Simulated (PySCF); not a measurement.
**A single-point calculation**

Dy(Cp)(OH)2 (singlet in the valence; each metal's 4f electrons, 9 of them, lie in its core potential, out of spins and levels). PySCF 2.14.0, RKS PBE0, Dy lcecp-1-SVP with ECP55, C def2-SVP, H def2-SVP, O def2-SVP; non-relativistic Hamiltonian with scalar-relativistic core potentials where named; density fitting; no spin-orbit coupling. Purpose: finer grid at the relaxed geometry.

```python
mol = gto.M(atom='''
Dy     0.00436     0.01169    -0.54555
C     -0.60468     1.04354     1.86176
C     -1.18188    -0.24621     1.86536
C     -0.12821    -1.19565     1.85003
C      1.10256    -0.48935     1.86788
C      0.81005     0.89297     1.86413
H     -1.15142     1.98760     1.88878
H     -2.24880    -0.47059     1.87079
H     -0.24407    -2.28075     1.88311
H      2.09836    -0.93339     1.87674
H      1.54310     1.70083     1.89194
O      1.71459    -0.14799    -1.64606
H      2.53434    -0.21965    -2.13143
O     -1.71109     0.14525    -1.64110
H     -2.53714     0.20168    -2.11770''',
    basis={'Dy': 'lcecp-1-SVP', 'C': 'def2-SVP', 'H': 'def2-SVP', 'O': 'def2-SVP'},
    ecp={'Dy': 'lcecp-1-SVP'},
    charge=0, spin=0)
mf = dft.RKS(mol, xc='PBE0')
mf.grids.atom_grid = (75, 302)  # f atoms: unpruned, at least (60, 302)
mf = mf.density_fit()  # fitting sets: Dy AutoAux, C def2-universal-JKFIT, H def2-universal-JKFIT, O def2-universal-JKFIT
mf.conv_tol = 1e-09; mf.max_cycle = 55
mf.kernel(dm0)  # dm0: converged density of the relaxed state
mf.nuc_grad_method().kernel()
```

Run from Python with OMP_NUM_THREADS=4; the lines above give its settings. Where DIIS fails, smearing, a level shift and second-order steps follow.
It took 97 s on 4 threads of Intel(R) Xeon(R) Processor @ 2.50GHz (Skylake/Cascade Lake) (shared host), with gradient, populations and further properties, from an already converged density.

Task: Where do the frontier levels lie, over both spins?

Result: HOMO -6.58 eV, LUMO -1.20 eV. The 4f levels lie in the core potential and are missing.

Task: What does the SCF print?

Result: 
```
init E= -381.77902121966
cycle= 1 E= -381.7790212298  delta_E= -1.01e-08  |g|= 4.1e-05  |ddm|= 0.00119
cycle= 2 E= -381.779021229283  delta_E= 5.18e-10  |g|= 6.81e-05  |ddm|= 0.000123
cycle= 3 E= -381.779021230206  delta_E= -9.23e-10  |g|= 5.16e-06  |ddm|= 5.06e-05
Extra cycle  E= -381.779021230197  delta_E= 8.64e-12  |g|= 8.33e-06  |ddm|= 1.56e-05
converged SCF energy = -381.779021230197
```

Task: What are the Mulliken charges and spins?

Result: 
```tsv
atom	charge (e)	spin (e)
Dy1	0.988	0.000
C2	-0.134	0.000
C3	-0.075	0.000
C4	-0.167	0.000
C5	-0.078	0.000
C6	-0.131	0.000
H7	0.046	0.000
H8	0.047	0.000
H9	0.045	0.000
H10	0.047	0.000
H11	0.046	0.000
O12	-0.497	0.000
H13	0.180	0.000
O14	-0.496	0.000
H15	0.180	0.000
```
The spin of the 4f electrons in the core isn't counted.

Task: What forces act on the atoms (eV/Å)?

Result: 
```
Dy   0.00  0.00  0.00
C    0.00  0.00  0.00
C    0.00  0.00  0.00
C    0.01  0.00  0.00
C    0.00  0.00  0.00
C    0.00  0.00  0.00
H    0.00  0.00  0.00
H    0.00  0.00  0.00
H    0.00  0.00  0.00
H    0.00  0.00  0.00
H    0.00  0.00  0.00
O   -0.01  0.00  0.00
H    0.01 -0.01  0.00
O    0.01  0.00  0.00
H   -0.01  0.00  0.00
```
Forces carry noise of the integration grid, about 0.01 to 0.03 eV/Å.

An lcecp potential fixes the number of 4f electrons, so in runs with it no electron can move into or out of that shell.
